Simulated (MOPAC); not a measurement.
MOPAC input (PM7):

```
PM7 FORCE THERMO(298,298) PRECISE LET GEO-OK AUX(PRECISION=9) THREADS=1
HIn

In    0.00000000 1    0.00000000 1    0.01870964 1
H    -0.00000000 1   -0.00000000 1    1.76940600 1
```

From the last part of the output:

```
     H    2   2.423946   2.423948

          HEAT OF FORMATION =      62.643531 KCALS/MOLE

          ZERO POINT ENERGY       2.901 KCAL/MOL

           NORMAL COORDINATE ANALYSIS (Total motion = 1 Angstrom)

   Root No.       1

                 1 Sig

                2029.2

           1   -0.0087
           2    0.0000
           3    0.0000
           4    0.9913
           5   -0.0000
           6   -0.0000

           MASS-WEIGHTED COORDINATE ANALYSIS (NORMAL COORDINATES)

   Root No.       1

                 1 Sig

                2029.2

           1   -0.0933
           2    0.0000
           3    0.0000
           4    0.9956
           5   -0.0000
           6   -0.0000

          DESCRIPTION OF VIBRATIONS

 VIBRATION          1    1Sig        ATOM PAIR     ENERGY CONTRIBUTION    RADIAL
 FREQUENCY          2029.20         In1 -- H 2        +100.0% (100.0%)    100.0%
 TRANSITION DIPOLE   0.2410
 TRAVEL (Ang.)       0.1824
 REDUCED MASS        0.9991
 EFFECTIVE MASS      1.1847
 FORCE CONSTANT      2.4239

      SYMMETRY NUMBER FOR POINT-GROUP C*v =  1

          SYSTEM IS A GROUND STATE

 HIn

          MOLECULE IS LINEAR

          THERE ARE  1 GENUINE VIBRATIONS IN THIS SYSTEM
          THIS THERMODYNAMICS CALCULATION IS LIMITED TO
          MOLECULES WHICH HAVE NO INTERNAL ROTATIONS

                    CALCULATED THERMODYNAMIC PROPERTIES
                                          *
   TEMP. (K)   PARTITION FUNCTION   H.O.F.    ENTHALPY  HEAT CAPACITY ENTROPY
                                   KCAL/MOL   CAL/MOLE    CAL/K/MOL  CAL/K/MOL

 298.00  VIB.     0.1000D+01                     0.3226     0.0106     0.0012
         ROT.     0.3762D+02                   592.1869     1.9872     9.1961
         INT.     0.3763D+02                   592.5095     1.9978     9.1973
         TRA.     0.1205D+28                  1480.4672     4.9680    40.1538
         TOT.                       62.644    2072.9767     6.9658    49.3510

   *: NOTE: HEATS OF FORMATION ARE RELATIVE TO THE
            ELEMENTS IN THEIR STANDARD STATE AT 298K
              (=  Standard Enthalpy of Formation).

            Hvib:  Zero-point energy is not included.
                   frequencies of less than zero cm-1 are not included.
            Hrot = (3/2)RT
            Htra = (3/2)RT + pV = (5/2)RT

            Heat capacity is Cp, not Cv

          For more information, see: HTTP://OpenMOPAC.net/Manual/thermochemistry.html

           FORCE CONSTANT IN CARTESIAN COORDINATES (Millidynes/A)

    ATOM   CHEMICAL       X               Y               Z
   NUMBER   SYMBOL  FORCE CONSTANT  FORCE CONSTANT  FORCE CONSTANT

      1      In        2.423945        0.001054        0.001054
      2       H        2.423945        0.001054        0.001054

 **********************
 *                    *
 * JOB ENDED NORMALLY *
 *                    *
 **********************

 == MOPAC DONE ==
```
